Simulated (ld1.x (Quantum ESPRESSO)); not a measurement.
## Cutoff test, Am (Z = 95), TM semilocal

ld1.x (Quantum ESPRESSO) 7.5 input, shortened:

```
&input
   title='Am', zed=95., rel=1, dft='PBE', iswitch=3,
   config='[Rn] 5f6 6d1 7s2 7p0'
 /
 &inputp
   pseudotype=1, tm=.true., lloc=2,
   nlcc=.true., new_core_ps=.true.
 /
3
7S  1  0   2.00   0.00  2.45  2.45  0.0
7P  2  1   0.00   0.00  4.20  4.20  0.0
6D  3  2   1.00   0.00  2.35  2.35  0.0
 &test
   configts(1)='6d1 7s2 7p0'
 /
```

The pseudo-atom Hamiltonian at the reference potential is diagonalised in spherical Bessel functions j_l(qr) that vanish at 20 bohr, with q² up to the cutoff. All-electron valence levels (Ry): 7s -0.3270, 7p -0.0822, 6d -0.1543.

**Question.** How do the lowest levels (Ry) of each channel move with the cutoff, and are there ghosts?

**Answer.**

| cutoff (Ry) | s #1 | s #2 | p #1 | d #1 | d #2 | Σ f·Δε (mRy) |
| --- | --- | --- | --- | --- | --- | --- |
| 8 | -0.3094 | -0.0001 | -0.0822 | -0.1457 | 0.0510 | 43.9 |
| 10 | -0.3197 | -0.0021 | -0.0822 | -0.1522 | 0.0505 | 16.8 |
| 15 | -0.3255 | -0.0038 | -0.0822 | -0.1536 | 0.0504 | 3.8 |
| 18 | -0.3257 | -0.0038 | -0.0822 | -0.1538 | 0.0504 | 3.2 |
| 25 | -0.3262 | -0.0038 | -0.0822 | -0.1542 | 0.0503 | 1.8 |
| 30 | -0.3262 | -0.0038 | -0.0822 | -0.1543 | 0.0503 | 1.6 |
| 40 | -0.3268 | -0.0039 | -0.0822 | -0.1543 | 0.0503 | 0.5 |
| 45 | -0.3268 | -0.0039 | -0.0822 | -0.1543 | 0.0503 | 0.5 |
| 400 | -0.3270 | -0.0040 | -0.0822 | -0.1543 | 0.0503 | 0.0 |

Result: no extra level below or beside the all-electron valence levels (s, p, d tested); the semilocal form is local in each channel, so this says nothing of the separable form that plane-wave codes build from it; 10 mRy is reached at 12 Ry and 1 mRy at 35 Ry.

The run behind this took 2.4 s (wall time) on one thread (processor not recorded).
